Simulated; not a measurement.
Trial structure: CH2N (intended: SMILES C=[N]), all coordinates scaled by 1.25.

```xyz
4

C      0.0015    -0.0007    -0.0026
N      1.4879    -0.3052     0.0332
H     -0.9748    -0.9637    -0.0284
H     -0.5146     1.2695    -0.0023
```
Charge 0, spin multiplicity 2.

Level of theory: PBE/def2-TZVP, unrestricted.

After 7 energy evaluations the energy has fallen by 70.0 kcal/mol and the intended bonds are there. Against the start: Newly counted as bonds: C1–H3 (1.37 → 1.11 Å), C1–H4 (1.37 → 1.11 Å). The end point (C2v): minimum.

Final geometry:
```xyz
4

C     -0.0178     0.0036    -0.0004
N      1.2012    -0.2471     0.0261
H     -0.7811    -0.8004    -0.0237
H     -0.4023     1.0438    -0.0021
```

At the end point <S²> = 0.76. Bonds are judged by distance (1.2 times the sum of covalent radii, 1.32 for bridging hydrogen, 1.5 where pieces are held stiffly; atoms across a flat four-ring of two O, N, S or halogen bridges, and doubly bridged s-block atoms, are not joined).
